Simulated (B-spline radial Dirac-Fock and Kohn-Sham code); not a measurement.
**X-ray scattering factor of Ac⁶⁰⁺**

System: actinium as Ac⁶⁰⁺, configuration [Ar] 3d10 4s1.

Input file task.json (cfg lists n, l and occupation; rrms is the nuclear radius in fm):

```json
{"items": [{
  "Z": 89,
  "q": 60,
  "cfg": [[1, 0, 2], [2, 0, 2], [2, 1, 6], [3, 0, 2], [3, 1, 6], [3, 2, 10], [4, 0, 1]],
  "A": 227,
  "rrms": 5.6697,
  "do": ["scatter"],
  "s": [0.0, 0.05, 0.1, 0.15, 0.2, 0.25, 0.3, 0.35, 0.4, 0.45, 0.5, 0.6, 0.7, 0.8, 0.9, 1.0, 1.1, 1.2, 1.4, 1.6, 1.8, 2.0, 2.5, 3.0, 3.5, 4.0, 5.0, 6.0],
  "pz": [0, 0.1, 0.2, 0.3, 0.4, 0.5, 0.6, 0.8, 1.0, 1.2, 1.4, 1.6, 1.8, 2.0, 2.5, 3.0, 4.0, 5.0, 7.0, 10.0, 15.0, 20.0, 30.0, 40.0, 60.0, 100.0],
  "hv_scatter": [2000, 5000, 10000, 17479.3, 20000, 30000, 200000, 1000000]
}]}
```

Launch: `python xray_run.py task.json out`

Calculated with a radial finite-basis atomic code, using Dirac-Fock orbitals of the configuration average with a finite nucleus. f₀ is the Fourier transform of the spherical electron density, S the Waller-Hartree incoherent function, and s = sin θ/λ. The electron scattering factor follows from the Mott-Bethe formula f_e = 0.023934 Å⁻¹·(Z − f₀)/s².

| s (Å⁻¹) | f₀ | S | f_e (Å) |
| --- | --- | --- | --- |
| 0 | 29.000 | 0.000 | – |
| 0.05 | 28.989 | 0.011 | 574.517 |
| 0.1 | 28.958 | 0.043 | 143.705 |
| 0.15 | 28.905 | 0.097 | 63.925 |
| 0.2 | 28.831 | 0.171 | 36.002 |
| 0.25 | 28.737 | 0.265 | 23.077 |
| 0.3 | 28.623 | 0.379 | 16.056 |
| 0.35 | 28.489 | 0.511 | 11.823 |
| 0.4 | 28.336 | 0.661 | 9.075 |
| 0.45 | 28.163 | 0.826 | 7.190 |
| 0.5 | 27.973 | 1.007 | 5.842 |
| 0.6 | 27.541 | 1.409 | 4.086 |
| 0.7 | 27.044 | 1.855 | 3.026 |
| 0.8 | 26.489 | 2.337 | 2.338 |
| 0.9 | 25.883 | 2.847 | 1.865 |
| 1 | 25.233 | 3.376 | 1.526 |
| 1.1 | 24.546 | 3.920 | 1.275 |
| 1.2 | 23.829 | 4.473 | 1.083 |
| 1.4 | 22.332 | 5.595 | 0.814 |
| 1.6 | 20.793 | 6.723 | 0.638 |
| 1.8 | 19.254 | 7.845 | 0.515 |
| 2 | 17.751 | 8.945 | 0.426 |
| 2.5 | 14.305 | 11.515 | 0.286 |
| 3 | 11.467 | 13.743 | 0.206 |
| 3.5 | 9.290 | 15.639 | 0.156 |
| 4 | 7.714 | 17.269 | 0.122 |
| 5 | 5.873 | 19.891 | 0.080 |
| 6 | 4.944 | 21.844 | 0.056 |

f₀ starts at the number of electrons, 29, and has fallen to half at s ≈ 2.47 Å⁻¹. The sum of ⟨r²⟩ over the electrons is 0.5745 bohr². For an ion f_e diverges as s goes to zero, because of the net charge.
